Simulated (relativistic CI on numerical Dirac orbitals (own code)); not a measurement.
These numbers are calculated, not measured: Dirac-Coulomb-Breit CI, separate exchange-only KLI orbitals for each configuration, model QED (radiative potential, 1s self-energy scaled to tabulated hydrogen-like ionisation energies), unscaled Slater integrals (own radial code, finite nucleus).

The strongest absorption lines from the ground level of an ion, among the configurations computed and to levels below about 1760 eV (vacuum wavelength in nm, gf): 1.1854 (0.0014), 1.1992 (0.0068), 1.5994 (0.79), 1.6024 (1.4), 1.6411 (0.011), 1.6652 (0.58), 1.7346 (0.18), 1.7549 (0.0019).

Which ion is it?
A. Bk LXXVII
B. Mt LXXXVII
C. Bk LXXV
D. Lr LXXXI

C. Bk LXXV has 23 electrons and the ground level 3s²3p⁶3d⁵ ²D5/2; the strongest line goes to 3s²3p⁵3d⁶ ²D°5/2. The pattern of lines fixes the number of electrons, and along that sequence the line energies rise steadily with the charge (about as its square where n changes within one kind of shell, about linearly where n is kept but much faster in heavy ions where fine structure, which grows about as Z⁴, sets the gap, and irregularly where shells cross), which fixes Z. Configurations outside the model, such as inner-shell arrays, can give stronger lines. At this charge energies of transitions that change n are usually good to better than 1 %, and those within a shell (Δn = 0) to a few per cent.

LS names give the leading component of a level, which can be under half, so a name can repeat, a term be missing and a line seem to break the LS rules.

Timing: the run behind this took 2.3 s (wall time) on one thread (processor not recorded).
